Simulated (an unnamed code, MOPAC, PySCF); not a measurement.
Isomers of C3H4O. Isolated molecules, 0 K electronic values unless said otherwise. One relaxed conformer stands for each flexible species; it need not be the lowest. Strings in code marks are SMILES.

Quantity: electronic energy of isomers of C3H4O relative to `CC=C=O`, in kcal/mol. The restricted reference of `C=C=CO` is unstable towards unrestricted orbitals. Semi-empirical values (MOPAC) are differences of heats of formation.

Level 1: frozen-core CCSD(T)/cc-pVTZ // PBE-D3(BJ)/def2-TZVP (unnamed code)
Level 2: BP86/6-31G* // PBE-D3(BJ)/def2-TZVP (PySCF)
Level 3: PM6 // PBE-D3(BJ)/def2-TZVP (MOPAC)
Level 4: PM7 // PBE-D3(BJ)/def2-TZVP (MOPAC)

```
species                           level 1  level 2  level 3  level 4
--------------------------------  -------  -------  -------  -------
`C#COC`                              42.5     47.7     47.9     50.6
`CC#CO`                              29.8     37.0     35.2     37.1
`OC1C=C1` (H–O–C–C torsion 114°)     43.1     49.5     45.4     49.4
`OC1=CC1` (H–O–C–C torsion 180°)     43.5     46.6     48.8     53.7
`C=C=CO`                             25.0     29.3     20.5     21.5
`O=C1CC1`                            20.4     18.8     14.9     18.6
`C=C1CO1`                            30.6     29.3     36.6     36.2
`C#CCO`                              28.3     40.8     31.3     34.2
```
